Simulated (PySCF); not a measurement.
PySCF job for CuCl, SMILES [Cu][Cl], multiplicity 1, B3LYP/def2-TZVPD. Geometry: PBE0-D3(BJ)/def2-TZVPD. The spin state was assumed, not searched.

```python
import numpy as np
from pyscf import gto, scf, dft, lo
from pyscf.data import radii
from pyscf.prop.polarizability import rks as pol

mol = gto.M(
    atom='''
    Cu    0.00000000    0.00000000   -0.76748339
    Cl    0.00000000    0.00000000    1.30923636
    ''',
    basis='def2-TZVPD',
    charge=0,
    spin=0,
    symmetry=True,
    symmetry_subgroup='C2v',
    max_memory=1600,
    verbose=4,
)
mf = dft.RKS(mol, xc='b3lyp').density_fit(auxbasis='def2-universal-jkfit')
mf.grids.level = 3
mf.conv_tol = 1e-10
mf.max_cycle = 100
mf.kernel()
mf.analyze()

# [left out here: the lines that compute and print the populations, bond orders and multipoles]
```

Log of the run:

```
PySCF version 2.14.0

[INPUT] verbose = 4
[INPUT] num. atoms = 2
[INPUT] num. electrons = 46
[INPUT] charge = 0
[INPUT] spin (= nelec alpha-beta = 2S) = 0
[INPUT] symmetry True subgroup C2v
[INPUT] Mole.unit = angstrom
[INPUT] Symbol           X                Y                Z      unit          X                Y                Z       unit  Magmom
[INPUT]  1 Cu     0.000000000000   0.000000000000  -0.767483390000 AA    0.000000000000   0.000000000000  -1.450333412253 Bohr   0.0
[INPUT]  2 Cl     0.000000000000   0.000000000000   1.309236360000 AA    0.000000000000   0.000000000000   2.474098152722 Bohr   0.0

nuclear repulsion = 125.623288834981
point group symmetry = Coov, use subgroup C2v
symmetry origin: [ 0.00000000e+00  0.00000000e+00 -7.80539042e-09]
symmetry axis x: [1. 0. 0.]
symmetry axis y: [0. 1. 0.]
symmetry axis z: [0. 0. 1.]
num. orbitals of irrep A1 = 41
num. orbitals of irrep A2 = 9
num. orbitals of irrep B1 = 22
num. orbitals of irrep B2 = 22
number of shells = 32
number of NR pGTOs = 167
number of NR cGTOs = 94
basis = def2-TZVPD
ecp = {}


******** <class 'pyscf.df.df_jk.DFSymAdaptedRKS'> ********
method = DFSymAdaptedRKS
initial guess = minao
damping factor = 0
level_shift factor = 0
DIIS = <class 'pyscf.scf.diis.CDIIS'>
diis_start_cycle = 1
diis_space = 8
diis_damp = 0
SCF conv_tol = 1e-10
SCF conv_tol_grad = None
SCF max_cycles = 100
direct_scf = False
XC library pyscf.dft.libxc version 7.1.2
    S. Lehtola, C. Steigemann, M. J. T. Oliveira, and M. A. L. Marques,  SoftwareX 7, 1–5 (2018)
XC functionals = b3lyp
    P. J. Stephens, F. J. Devlin, C. F. Chabalowski, and M. J. Frisch,  J. Phys. Chem. 98, 11623 (1994)
radial grids:
    Treutler-Ahlrichs [JCP 102, 346 (1995); DOI:10.1063/1.469408] (M4) radial grids

becke partition: Becke, JCP 88, 2547 (1988); DOI:10.1063/1.454033
pruning grids: <function nwchem_prune>
grids dens level: 3
symmetrized grids: True
atomic radii adjust function: <function treutler_atomic_radii_adjust>
small_rho_cutoff = 0
Freeze 0 electrons in irreps []
    46 free electrons in irreps A1 A2 B1 B2
Set gradient conv threshold to 1e-05
Initial guess from minao.
tot grids = 39520
******** <class 'pyscf.df.df.DF'> ********
auxbasis = def2-universal-jkfit
init E= -2100.47003514125
HOMO (A1) = -0.0906772454504015  LUMO (A1) = -0.0697100339398332  gap/eV = 0.57055
cycle= 1 E= -2098.91311914747  delta_E= 1.56  |g|= 4.45  |ddm|= 1.76
HOMO (B1) = -0.314866177628424  LUMO (B2) = -0.31486617762843  gap/eV = -0.00000

WARN: B1 HOMO -0.314866177628424 > system LUMO -0.31486617762843


WARN: B2 LUMO -0.31486617762843 < system HOMO -0.314866177628424

cycle= 2 E= -2092.03702610936  delta_E= 6.88  |g|= 8.67  |ddm|= 6.77
HOMO (A1) = -0.472586755171871  LUMO (A1) = -0.177396344343528  gap/eV = 8.03254
cycle= 3 E= -2100.44179932302  delta_E= -8.4  |g|= 1.89  |ddm|= 6.41
HOMO (B2) = -0.144901738469402  LUMO (A1) = -0.137138712885402  gap/eV = 0.21124
cycle= 4 E= -2099.82013077149  delta_E= 0.622  |g|=  1.8  |ddm|= 2.57
HOMO (B1) = -0.297151546577251  LUMO (A1) = -0.134841209825368  gap/eV = 4.41669
cycle= 5 E= -2100.83200559418  delta_E= -1.01  |g|= 0.205  |ddm|= 2.05
HOMO (B1) = -0.26582283448708  LUMO (A1) = -0.129465812938193  gap/eV = 3.71046
cycle= 6 E= -2100.83745762188  delta_E= -0.00545  |g|= 0.0484  |ddm|= 0.152
HOMO (B1) = -0.268991109378335  LUMO (A1) = -0.125691453118861  gap/eV = 3.89938
cycle= 7 E= -2100.83779267668  delta_E= -0.000335  |g|= 0.0173  |ddm|= 0.0383
HOMO (B2) = -0.269934238790775  LUMO (A1) = -0.126144139390611  gap/eV = 3.91273
cycle= 8 E= -2100.83782876544  delta_E= -3.61e-05  |g|= 0.00493  |ddm|= 0.00787
HOMO (B2) = -0.269988368260728  LUMO (A1) = -0.126149769012738  gap/eV = 3.91405
cycle= 9 E= -2100.83783157311  delta_E= -2.81e-06  |g|= 0.00116  |ddm|= 0.00264
HOMO (B1) = -0.270029670243085  LUMO (A1) = -0.1262462216324  gap/eV = 3.91255
cycle= 10 E= -2100.83783188265  delta_E= -3.1e-07  |g|= 0.000378  |ddm|= 0.00135
HOMO (B2) = -0.270018935568295  LUMO (A1) = -0.126228329556245  gap/eV = 3.91274
cycle= 11 E= -2100.83783189662  delta_E= -1.4e-08  |g|= 0.000158  |ddm|= 0.000246
HOMO (B2) = -0.27000336836505  LUMO (A1) = -0.126220551913359  gap/eV = 3.91253
cycle= 12 E= -2100.83783189943  delta_E= -2.81e-09  |g|= 1.2e-05  |ddm|= 0.000132
HOMO (B2) = -0.270003783066826  LUMO (A1) = -0.126222318152941  gap/eV = 3.91249
cycle= 13 E= -2100.83783189947  delta_E= -3.91e-11  |g|= 5.72e-06  |ddm|= 2.06e-05
HOMO (B1) = -0.270002331479736  LUMO (A1) = -0.126222101582876  gap/eV = 3.91246
Extra cycle  E= -2100.83783189946  delta_E= 1.14e-11  |g|= 1.41e-05  |ddm|= 7.01e-06
converged SCF energy = -2100.83783189946
**** SCF Summaries ****
Total Energy =                       -2100.837831899456887
Nuclear Repulsion Energy =             125.623288834981253
One-electron Energy =                -3173.838612844196177
Two-electron Energy =                  947.377492109758009
Two-electron Coulomb Energy =         1042.935360335827227
DFT Exchange-Correlation Energy =      -95.557868226069246
HOMO-LUMO gap [eV] =                     3.912459337767809
Wave-function symmetry = A1
occupancy for each irrep:     A1   A2   B1   B2
                              12    1    5    5
**** MO energy ****
MO #1 (A1 #1), energy= -323.038076046951 occ= 2
MO #2 (A1 #2), energy= -101.477139688555 occ= 2
MO #3 (A1 #3), energy= -38.8339272339099 occ= 2
MO #4 (A1 #4), energy= -34.0385967614747 occ= 2
MO #5 (B1 #1), energy= -34.0383561916964 occ= 2
MO #6 (B2 #1), energy= -34.0383561919803 occ= 2
MO #7 (A1 #5), energy= -9.40872567597624 occ= 2
MO #8 (A1 #6), energy= -7.1675842543766 occ= 2
MO #9 (B1 #2), energy= -7.16307280374564 occ= 2
MO #10 (B2 #2), energy= -7.16307280424138 occ= 2
MO #11 (A1 #7), energy= -4.32561542902787 occ= 2
MO #12 (A1 #8), energy= -2.82371433649477 occ= 2
MO #13 (B1 #3), energy= -2.81760143192122 occ= 2
MO #14 (B2 #3), energy= -2.81760143216346 occ= 2
MO #15 (A1 #9), energy= -0.763964314356397 occ= 2
MO #16 (A1 #10), energy= -0.36699858711393 occ= 2
MO #17 (B1 #4), energy= -0.335388168593161 occ= 2
MO #18 (B2 #4), energy= -0.335388168861309 occ= 2
MO #19 (A2 #1), energy= -0.310788039465758 occ= 2
MO #20 (A1 #11), energy= -0.310787619168554 occ= 2
MO #21 (A1 #12), energy= -0.280688562813843 occ= 2
MO #22 (B2 #5), energy= -0.270002331662312 occ= 2
MO #23 (B1 #5), energy= -0.270002331479736 occ= 2
MO #24 (A1 #13), energy= -0.126222101582876 occ= 0
MO #25 (B1 #6), energy= -0.0116305319631884 occ= 0
MO #26 (B2 #6), energy= -0.0116305323732924 occ= 0
MO #27 (A1 #14), energy= 0.0237356902716144 occ= 0
MO #28 (A1 #15), energy= 0.0684023377127983 occ= 0
MO #29 (B1 #7), energy= 0.0797550281861152 occ= 0
MO #30 (B2 #7), energy= 0.0797550282692061 occ= 0
MO #31 (A1 #16), energy= 0.0894836639540081 occ= 0
MO #32 (B1 #8), energy= 0.145081928381241 occ= 0
MO #33 (B2 #8), energy= 0.145081928010269 occ= 0
MO #34 (A2 #2), energy= 0.155354356264545 occ= 0
MO #35 (A1 #17), energy= 0.155354393326807 occ= 0
MO #36 (A1 #18), energy= 0.163066948592302 occ= 0
MO #37 (A1 #19), energy= 0.208561859413827 occ= 0
MO #38 (B2 #9), energy= 0.211382839218805 occ= 0
MO #39 (B1 #9), energy= 0.211382839558544 occ= 0
MO #40 (A1 #20), energy= 0.24577539892449 occ= 0
MO #41 (A2 #3), energy= 0.245775441124634 occ= 0
MO #42 (A1 #21), energy= 0.298758670803618 occ= 0
MO #43 (B1 #10), energy= 0.346879127223536 occ= 0
MO #44 (B2 #10), energy= 0.34687912714503 occ= 0
MO #45 (A1 #22), energy= 0.39973600079394 occ= 0
MO #46 (B1 #11), energy= 0.550505231025943 occ= 0
MO #47 (B2 #11), energy= 0.55050523076987 occ= 0
MO #48 (A1 #23), energy= 0.593198522588054 occ= 0
MO #49 (B1 #12), energy= 0.605554177257281 occ= 0
MO #50 (B2 #12), energy= 0.60555417688956 occ= 0
MO #51 (A2 #4), energy= 0.627730527008518 occ= 0
MO #52 (A1 #24), energy= 0.627730738402164 occ= 0
MO #53 (A1 #25), energy= 0.747439339713615 occ= 0
MO #54 (A2 #5), energy= 0.865899190659462 occ= 0
MO #55 (A1 #26), energy= 0.865899394176157 occ= 0
MO #56 (B1 #13), energy= 0.94869372251501 occ= 0
MO #57 (B2 #13), energy= 0.948693722501 occ= 0
MO #58 (A1 #27), energy= 1.00324701045499 occ= 0
MO #59 (A1 #28), energy= 1.27615149602291 occ= 0
MO #60 (A1 #29), energy= 1.93844228021377 occ= 0
MO #61 (A2 #6), energy= 1.93844560644562 occ= 0
MO #62 (B2 #14), energy= 1.9525527891089 occ= 0
MO #63 (B1 #14), energy= 1.95255278961238 occ= 0
MO #64 (A1 #30), energy= 2.01739973240521 occ= 0
MO #65 (A1 #31), energy= 2.05135585855945 occ= 0
MO #66 (A2 #7), energy= 2.1219226615345 occ= 0
MO #67 (A1 #32), energy= 2.12192372523467 occ= 0
MO #68 (B1 #15), energy= 2.12634525886074 occ= 0
MO #69 (B2 #15), energy= 2.12634525886075 occ= 0
MO #70 (B1 #16), energy= 2.18084206154233 occ= 0
MO #71 (B2 #16), energy= 2.18084206155238 occ= 0
MO #72 (B1 #17), energy= 2.22300391730753 occ= 0
MO #73 (B2 #17), energy= 2.22300391677554 occ= 0
MO #74 (B2 #18), energy= 2.36102775943593 occ= 0
MO #75 (B1 #18), energy= 2.36102776003334 occ= 0
MO #76 (A1 #33), energy= 2.38099285735601 occ= 0
MO #77 (A1 #34), energy= 2.66252508962458 occ= 0
MO #78 (A1 #35), energy= 3.09571403160857 occ= 0
MO #79 (A2 #8), energy= 3.6284002873935 occ= 0
MO #80 (A1 #36), energy= 3.62840033655366 occ= 0
MO #81 (B1 #19), energy= 3.67186231111581 occ= 0
MO #82 (B2 #19), energy= 3.6718623111785 occ= 0
MO #83 (A1 #37), energy= 3.8377867394494 occ= 0
MO #84 (A2 #9), energy= 5.74287820041069 occ= 0
MO #85 (A1 #38), energy= 5.74288000686064 occ= 0
MO #86 (B1 #20), energy= 5.74714358703841 occ= 0
MO #87 (B2 #20), energy= 5.74714358703841 occ= 0
MO #88 (B1 #21), energy= 5.75308553985123 occ= 0
MO #89 (B2 #21), energy= 5.75308553992334 occ= 0
MO #90 (A1 #39), energy= 5.84708955890899 occ= 0
MO #91 (B2 #22), energy= 10.7846024738658 occ= 0
MO #92 (B1 #22), energy= 10.7846024745909 occ= 0
MO #93 (A1 #40), energy= 10.9025627584884 occ= 0
MO #94 (A1 #41), energy= 25.0479942634008 occ= 0
 ** Mulliken pop on meta-lowdin orthogonal AOs  **
 ** Mulliken pop  **
pop of  0 Cu 1s           1.99999
pop of  0 Cu 2s           1.99976
pop of  0 Cu 3s           1.99922
pop of  0 Cu 4s           0.45831
pop of  0 Cu 5s           0.01013
pop of  0 Cu 6s           0.00086
pop of  0 Cu 2px          1.99997
pop of  0 Cu 2py          1.99997
pop of  0 Cu 2pz          1.99997
pop of  0 Cu 3px          1.99984
pop of  0 Cu 3py          1.99984
pop of  0 Cu 3pz          1.99977
pop of  0 Cu 4px          0.01485
pop of  0 Cu 4py          0.01485
pop of  0 Cu 4pz          0.00431
pop of  0 Cu 5px          0.00023
pop of  0 Cu 5py          0.00023
pop of  0 Cu 5pz          0.00066
pop of  0 Cu 6px          0.00010
pop of  0 Cu 6py          0.00010
pop of  0 Cu 6pz          0.00007
pop of  0 Cu 3dxy         1.99765
pop of  0 Cu 3dyz         1.99215
pop of  0 Cu 3dz^2        1.90701
pop of  0 Cu 3dxz         1.99215
pop of  0 Cu 3dx2-y2      1.99765
pop of  0 Cu 4dxy         0.00114
pop of  0 Cu 4dyz         0.00182
pop of  0 Cu 4dz^2        0.00192
pop of  0 Cu 4dxz         0.00182
pop of  0 Cu 4dx2-y2      0.00114
pop of  0 Cu 5dxy         0.00097
pop of  0 Cu 5dyz         0.00105
pop of  0 Cu 5dz^2        0.00121
pop of  0 Cu 5dxz         0.00105
pop of  0 Cu 5dx2-y2      0.00097
pop of  0 Cu 6dxy         0.00001
pop of  0 Cu 6dyz         0.00019
pop of  0 Cu 6dz^2        0.00019
pop of  0 Cu 6dxz         0.00019
pop of  0 Cu 6dx2-y2      0.00001
pop of  0 Cu 4f-3         0.00000
pop of  0 Cu 4f-2         0.00001
pop of  0 Cu 4f-1         0.00002
pop of  0 Cu 4f+0         0.00002
pop of  0 Cu 4f+1         0.00002
pop of  0 Cu 4f+2         0.00001
pop of  0 Cu 4f+3         0.00000
pop of  1 Cl 1s           1.99999
pop of  1 Cl 2s           1.99969
pop of  1 Cl 3s           1.93645
pop of  1 Cl 4s           0.00067
pop of  1 Cl 5s           0.00064
pop of  1 Cl 6s           0.00033
pop of  1 Cl 2px          1.99992
pop of  1 Cl 2py          1.99992
pop of  1 Cl 2pz          1.99990
pop of  1 Cl 3px          1.97927
pop of  1 Cl 3py          1.97927
pop of  1 Cl 3pz          1.66497
pop of  1 Cl 4px          0.00477
pop of  1 Cl 4py          0.00477
pop of  1 Cl 4pz          0.00135
pop of  1 Cl 5px          0.00040
pop of  1 Cl 5py          0.00040
pop of  1 Cl 5pz          0.00061
pop of  1 Cl 6px          0.00006
pop of  1 Cl 6py          0.00006
pop of  1 Cl 6pz          0.00092
pop of  1 Cl 7px          0.00001
pop of  1 Cl 7py          0.00001
pop of  1 Cl 7pz          0.00028
pop of  1 Cl 3dxy         0.00016
pop of  1 Cl 3dyz         0.00343
pop of  1 Cl 3dz^2        0.00909
pop of  1 Cl 3dxz         0.00343
pop of  1 Cl 3dx2-y2      0.00016
pop of  1 Cl 4dxy         0.00002
pop of  1 Cl 4dyz         0.00109
pop of  1 Cl 4dz^2        0.00102
pop of  1 Cl 4dxz         0.00109
pop of  1 Cl 4dx2-y2      0.00002
pop of  1 Cl 5dxy         0.00002
pop of  1 Cl 5dyz         0.00062
pop of  1 Cl 5dz^2        0.00005
pop of  1 Cl 5dxz         0.00062
pop of  1 Cl 5dx2-y2      0.00002
pop of  1 Cl 4f-3         0.00000
pop of  1 Cl 4f-2         0.00001
pop of  1 Cl 4f-1         0.00022
pop of  1 Cl 4f+0         0.00064
pop of  1 Cl 4f+1         0.00022
pop of  1 Cl 4f+2         0.00001
pop of  1 Cl 4f+3         0.00000
 [note: PySCF takes these on meta-Lowdin orbitals]
 ** Mulliken atomic charges  **
charge of    0Cu =      0.59660
charge of    1Cl =     -0.59660
Dipole moment(X, Y, Z, Debye):  0.00000,  0.00000, -4.98964
Mulliken charges [ 0.3082 -0.3082] spin [0. 0.]
lowdin charges [ 0.1746 -0.1746] spin [0. 0.]
meta_lowdin charges [ 0.5966 -0.5966] spin [0. 0.]
IAO charges [ 0.6093 -0.6093] spin [0. 0.]
bond order Cu1-Cl2: Mayer 1.141, Wiberg (Lowdin) 1.806
dipole / D [ 0.      0.     -4.9896] traceless quadrupole (Buckingham) / D A [[-1.1695  0.      0.    ]
 [ 0.     -1.1695  0.    ]
 [ 0.      0.      2.339 ]]
ESP charges [ 0.5296 -0.5296]
Isotropic polarizability 38.5789950104
Polarizability anisotropy 16.4924340184
```

Self-consistency was reached.

Cost: roughly 7 core-seconds.
